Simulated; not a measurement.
A set of 12 reactions (hydrogenolysis), with CCSD(T)/CBS values in kJ/mol:

| reaction | ΔE |
| --- | --- |
| `[CH3][Sb]([SiH3])[SH]` + H₂ → `[CH3][SbH][SH]` + SiH₄ | 17.9 |
| `CO[SiH](N)O` + H₂ → `CO[SiH2]N` + H₂O | 94.8 |
| `O=CO[SiH2][SiH2]O` + H₂ → `O=CO[SiH2][SiH3]` + H₂O | 68.6 |
| `O[SiH2][SiH](Cl)Cl` + H₂ → `O[SiH2][SiH2]Cl` + HCl | 79.6 |
| `[CH3][Al]([CH3])[C]#N` + H₂ → `[CH3][AlH][C]#N` + CH₄ | -18.0 |
| `[OH][GeH2][S]S` + H₂ → `S[S][GeH3]` + H₂O | 10.7 |
| `CC(C)(C)[NH][InH2]` + H₂ → `[InH3]` + `CC(C)(C)N` | 15.7 |
| `C[O][Sn]([OH])([Cl])[Cl]` + H₂ → `[OH][SnH]([Cl])[Cl]` + CH₃OH | 3.2 |
| `N=CSCO` + H₂ → `C=N` + `OCS` | -14.7 |
| `ClBB[SeH]` + H₂ → `B[SeH]` + `BCl` | -27.6 |
| `CB(O)C=O` + H₂ → `CBO` + `C=O` | -9.8 |
| `O[SiH]1CB1Cl` + H₂ → `O[SiH]1BC1` + HCl | 69.6 |

Program: an electronic-structure code. Geometries: PBE0-D4/def2-TZVP. ΔE: electronic, gas phase. CCSD(T)/CBS is the MP2 limit (def2-TZVPP, def2-QZVPP) plus CCSD(T) − MP2 in def2-TZVPP, frozen cores. This one scheme is used for every species. DFT in def2-TZVPP. B3LYP here is the variant with VWN-RPA as its local correlation; programs differ in this. Elements past krypton have def2 core potentials. For Ge, In, Sb, Se, Sn outer-core shells are correlated without core-valence functions, which leaves a few kJ/mol of doubt a bond. Scalar relativity is left out up to krypton. Each species was taken in one conformer, which may not be the lowest.

**Question.** Give the mean, mean absolute and largest difference (level minus CCSD(T)/CBS, kJ/mol) for: PBE-D4, r2SCAN-D4, PBE0-D4, B3LYP-D4, ωB97M-V, B2PLYP, PBE, r2SCAN, B3LYP, MP2/def2-TZVPP, SCS-MP2/def2-TZVPP, CCSD/def2-TZVPP, SCS-MP2/def2-QZVPP, MP2/CBS(def2). (Estimate.)

**Answer.** The program gave:
| level | mean | mean absolute | largest |
| --- | --- | --- | --- |
| PBE-D4 | 3.3 | 6.9 | 21.1 |
| r2SCAN-D4 | 4.6 | 6.9 | 18.9 |
| PBE0-D4 | -2.0 | 5.6 | -19.3 |
| B3LYP-D4 | -0.2 | 4.0 | -12.3 |
| ωB97M-V | -2.4 | 4.2 | -18.3 |
| B2PLYP | -4.3 | 5.3 | -14.7 |
| PBE | -2.6 | 6.7 | -18.3 |
| r2SCAN | 3.0 | 6.5 | 16.8 |
| B3LYP | -9.7 | 9.7 | -27.3 |
| MP2/def2-TZVPP | 4.1 | 4.4 | 8.7 |
| SCS-MP2/def2-TZVPP | -2.0 | 4.3 | -10.0 |
| CCSD/def2-TZVPP | -8.3 | 8.3 | -16.7 |
| SCS-MP2/def2-QZVPP | -0.4 | 3.1 | -6.1 |
| MP2/CBS(def2) | 7.1 | 7.1 | 11.8 |

The largest T1 diagnostic in the set is 0.016, for `O=CO[SiH2][SiH3]` (customary mark 0.02).

CCSD(T)/CBS is a level of theory with its own doubt, and the functionals carry their triple-zeta basis error, so these figures describe this set and don't rank the functionals.

Wall times of runs on species here (2 to 18 atoms): PBE-D4/def2-TZVPP single point (34 runs), 0.1 to 10 s each on 2 to 4 threads, plus one NVIDIA H100 GPU for 3 of the runs; r2SCAN-D4/def2-TZVPP single point (34 runs), 0.2 to 14 s each on 2 to 4 threads, plus one NVIDIA H100 GPU for 3 of the runs; CCSD(T)/def2-TZVPP single point (34 runs), 0.1 s to 10 min each on 2 to 4 threads, plus one NVIDIA H100 GPU for 6 of the runs; PBE0-D4/def2-TZVP vibrational analysis (28 runs), 0.15 s to 5.1 min each on 2 to 4 threads. They ran on various AMD EPYC, Arm Neoverse and Intel Xeon processors (where recorded). Some hosts and some GPUs were shared, so the times are rough. The program was a development build.
